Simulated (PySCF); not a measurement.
Species: C₅H₇N₃.
Cartesian coordinates in Å at the PBE0-D3(BJ)/def2-SVP level; atoms count from 1:
```xyz
15
C5H7N3 angstrom
C      1.7065   -1.1122    0.2619
N      2.6783   -0.8056   -0.5912
N      2.1381    0.1195   -1.3442
N      0.8958    0.4550   -1.0729
C      0.5774   -0.3186   -0.0353
C     -0.7398   -0.2740    0.6226
C     -1.4156    1.0546    0.8554
C     -1.9587    0.1172   -0.1703
H      1.8452   -1.8657    1.0340
H      2.6500    0.5535   -2.1027
H     -0.8720   -1.0353    1.3956
H     -1.9653    1.1882    1.7908
H     -0.8803    1.9399    0.5024
H     -2.8946   -0.4081    0.0371
H     -1.7873    0.3643   -1.2211
```

The closed-shell ground state was solved at several levels (PySCF, density fitting, gas phase, non-relativistic).

```csv
level,basis functions,total energy (Eh),HOMO (eV),LUMO (eV),gap (eV),dipole (D)
B3LYP/pcJ-1,286,-358.9484,-6.90,-0.30,6.60,0.61
PBE0/pcSseg-1,171,-358.4860,-7.14,-0.09,7.05,0.64
```

(1) What might wB97X-D/def2-SVPD (216 basis functions) give for the same quantities?

(2) Over all these levels, which gives the widest orbital gap and which the narrowest?

(3) How far do the dipole and the HOMO energy spread over the levels?

Results:

(1) Total energy -358.5752 Eh, HOMO -8.97 eV, LUMO 1.60 eV, gap 10.57 eV, dipole 0.72 D.

(2) wB97X-D/def2-SVPD (range-separated hybrid) has the widest, 10.57 eV, and B3LYP/pcJ-1 (global hybrid, 20 % exact exchange) the narrowest, 6.60 eV. Functional and basis both differ between the two, so the spread mixes both effects.

(3) The dipole runs from 0.61 to 0.72 D (mean 0.66 D) and the HOMO from -8.97 to -6.90 eV.

One conformer stands for the species.

The pairwise dispersion term of wB97X-D wasn't added to the energies; at a given geometry it leaves orbitals and properties as they are.

Wall time of the runs with 15 atoms in the input: PBE0/pcSseg-1 NMR shielding, 21 s; B3LYP/pcJ-1 indirect spin-spin coupling, 96 s; TDDFT wB97X-D/def2-SVPD, 1.9 min. They ran on one thread of Arm Neoverse V2. This isn't a like-for-like benchmark. The hosts were shared, so the times are rough.
